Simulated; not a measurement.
Au(CO)(SeMe) (C2H3AuOSe), 8 atoms. Hardware: 2 threads of Arm Neoverse V1 on a shared host.

In the def2 sets Au takes a core potential; there is no spin–orbit coupling. Correlated methods freeze 12 core orbitals; core or outer-core shells of Au, Se are correlated, in sets that lack core-valence functions.

How many basis functions does each of these runs have, and roughly what does it cost? PBE-QIDH/def2-TZVP, charge 0 singlet, energy, from earlier orbitals; r2SCAN-D4/def2-TZVP, charge 0 triplet, energy, from earlier orbitals; LC-ωPBE (ω = 0.10 bohr⁻¹)/def2-TZVP, charge 0 singlet, energy, from earlier orbitals; LC-ωPBE (ω = 0.20 bohr⁻¹)/def2-TZVP, charge -1 doublet at the geometry of the charge 0 singlet, energy, from earlier orbitals; LC-ωPBE (ω = 0.30 bohr⁻¹)/def2-TZVP, charge -1 doublet at the geometry of the charge 0 singlet, energy, from earlier orbitals; r2SCAN0-D4/def2-TZVP, charge 0 singlet, energy, from earlier orbitals; HSE06-D4/def2-TZVP, charge 0 triplet, energy, from earlier orbitals; PBE-D4/def2-TZVP, charge 0 singlet, energy and forces, from earlier orbitals; ωB97M-V/def2-TZVP, charge 0 triplet, energy, from earlier orbitals; CCSD(T)/def2-SVP, charge 0 triplet, energy, from earlier orbitals; LC-ωPBE (ω = 0.10 bohr⁻¹)/def2-TZVP, charge 0 triplet, energy, from earlier orbitals; r2SCAN-D4/def2-TZVP, charge 0 singlet, energy and forces, from earlier orbitals.

Other jobs shared the machine, so times can vary by a factor of up to 3. A dash marks memory too small to be measured apart from the calling script's.

| run | functions | fitting or Cholesky vectors | wall time | peak host memory (GiB) |
| --- | --- | --- | --- | --- |
| PBE-D4/def2-TZVP, charge 0 singlet, energy and forces, from earlier orbitals | 199 | 1388 | 4.7 s | – |
| LC-ωPBE (ω = 0.10 bohr⁻¹)/def2-TZVP, charge 0 singlet, energy, from earlier orbitals | 199 | 1388 | 6.5 s | – |
| r2SCAN-D4/def2-TZVP, charge 0 singlet, energy and forces, from earlier orbitals | 199 | 1388 | 9 s | – |
| r2SCAN0-D4/def2-TZVP, charge 0 singlet, energy, from earlier orbitals | 199 | 1466 | 10 s | 0.58 |
| PBE-QIDH/def2-TZVP, charge 0 singlet, energy, from earlier orbitals | 199 | 1461 | 12 s | – |
| HSE06-D4/def2-TZVP, charge 0 triplet, energy, from earlier orbitals | 199 | 1466 | 13 s | 0.76 |
| LC-ωPBE (ω = 0.10 bohr⁻¹)/def2-TZVP, charge 0 triplet, energy, from earlier orbitals | 199 | 1388 | 13 s | – |
| r2SCAN-D4/def2-TZVP, charge 0 triplet, energy, from earlier orbitals | 199 | 1388 | 17 s | – |
| LC-ωPBE (ω = 0.20 bohr⁻¹)/def2-TZVP, charge -1 doublet at the geometry of the charge 0 singlet, energy, from earlier orbitals | 199 | 1388 | 21 s | 0.63 |
| LC-ωPBE (ω = 0.30 bohr⁻¹)/def2-TZVP, charge -1 doublet at the geometry of the charge 0 singlet, energy, from earlier orbitals | 199 | 1388 | 21 s | 0.71 |
| ωB97M-V/def2-TZVP, charge 0 triplet, energy, from earlier orbitals | 199 | 1399 | 53 s | 1.1 |
| CCSD(T)/def2-SVP, charge 0 triplet, energy, from earlier orbitals | 121 | 1209 | 4 min | 2.1 |
